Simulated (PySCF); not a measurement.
Computed with TPSSh-D3(BJ)/def2-TZVP // PBE-D3(BJ)/def2-SVP run with PySCF. Gas-phase values, no solvent. One relaxed conformer stands for a flexible species; it need not be the lowest. 

Reference species: [Zn(CH3)(OCH3)] (neutral, multiplicity 1).

```yaml
coordination_number: 2
HOMO: -6.30 eV
HOMO–LUMO gap: 5.66 eV
charge on the central atom (Mulliken): 0.44 e
```

Changed species: [Zn(OCH3)2] (2 of 2 CH3 replaced by OCH3; the reference has 1 of 2 CH3 replaced by OCH3).

**Question.** Give the shifts of the coordination number, HOMO, HOMO–LUMO gap and charge on the central atom (Mulliken).

**Answer.** the coordination number stays essentially unchanged; the HOMO decreases by 0.16 eV, to -6.46 eV; the HOMO–LUMO gap falls by 0.72 eV, to 4.94 eV; the charge on the central atom (Mulliken) rises by 0.12 e, to 0.56 e.
